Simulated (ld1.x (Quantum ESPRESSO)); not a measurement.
**Pseudopotential generation for polonium: PAW, PBEsol, scalar-relativistic.**

The input file (ld1.x (Quantum ESPRESSO) 7.5):

```
&input
   title='Po', zed=84., rel=1, dft='PBESOL', iswitch=3,
   config='[Xe] 4f14 5d10 6s2 6p3.5',
   nld=3, rlderiv=2.35, eminld=-5.0, emaxld=5.0, deld=0.02
 /
 &inputp
   pseudotype=3, lpaw=.true., tm=.true., lloc=-1, rcloc=1.60,
   nlcc=.true.,
   which_augfun='GAUSS', rmatch_augfun=0.50,
   file_pseudopw='Po.UPF', file_wfcaegen='ae.wfc', file_wfcncgen='nc.wfc', file_beta='beta', file_chi='chi', file_wfcusgen='us.wfc'
 /
6
6S  1  0   2.00   0.00  0.65  0.90  0.0
6S  1  0   0.00  -0.80  0.65  0.90  0.0
6P  2  1   3.50   0.00  1.35  1.75  0.0
6P  2  1   0.00   0.55  1.35  1.75  0.0
5D  3  2  10.00   0.00  1.85  2.15  0.0
5D  3  2   0.00  -2.00  1.85  2.15  0.0
 &test
   configts(1)='5d10 6s2 6p3.5'
 /
```

Command:

```bash
ld1.x < Po.in > Po.out
```

The program printed (shortened: banner, matrices, multipoles, cross overlaps and the repeated all-electron block are left out):

```
[... start of the log left out ...]
       Zero norm: self consistency problem; state:  2 (l=  0, j=0.0)

       Warning: n=2, l=1 expected 0 nodes, found 1
       Setting wfc to zero for this iteration
       (This warning will only be printed once per wavefunction)

       Zero norm: self consistency problem; state:  3 (l=  1, j=0.0)

       Warning: n=3, l=2 expected 0 nodes, found 1
       Setting wfc to zero for this iteration
       (This warning will only be printed once per wavefunction)

       Zero norm: self consistency problem; state:  1 (l=  2, j=0.0)
       Zero norm: self consistency problem; state:  2 (l=  0, j=0.0)
       Zero norm: self consistency problem; state:  3 (l=  1, j=0.0)
       Zero norm: self consistency problem; state:  2 (l=  0, j=0.0)
       Zero norm: self consistency problem; state:  3 (l=  1, j=0.0)
       Zero norm: self consistency problem; state:  1 (l=  2, j=0.0)
       Zero norm: self consistency problem; state:  2 (l=  0, j=0.0)
       Zero norm: self consistency problem; state:  3 (l=  1, j=0.0)
       Zero norm: self consistency problem; state:  1 (l=  2, j=0.0)
       Zero norm: self consistency problem; state:  2 (l=  0, j=0.0)
       Zero norm: self consistency problem; state:  3 (l=  1, j=0.0)
       Zero norm: self consistency problem; state:  1 (l=  2, j=0.0)
       Zero norm: self consistency problem; state:  2 (l=  0, j=0.0)
       Zero norm: self consistency problem; state:  3 (l=  1, j=0.0)
       Zero norm: self consistency problem; state:  1 (l=  2, j=0.0)
       Zero norm: self consistency problem; state:  2 (l=  0, j=0.0)
       Zero norm: self consistency problem; state:  3 (l=  1, j=0.0)

 %%%%%%%%%%%%%%%%%%%%%%%%%%%%%%%%%%%%%%%%%%%%%%%%%%%%%%%%%%%%%%%%%%%%%%%%%%%%%%
     Error in routine run_pseudo (1):
     Errors in PS-KS equation
 %%%%%%%%%%%%%%%%%%%%%%%%%%%%%%%%%%%%%%%%%%%%%%%%%%%%%%%%%%%%%%%%%%%%%%%%%%%%%%

     stopping ...
```

The run stopped because the pseudo-atom solver did not find the valence states with the expected number of nodes, which is the usual sign of a ghost state.

The run took about 0.68 s on one core of a shared server CPU.
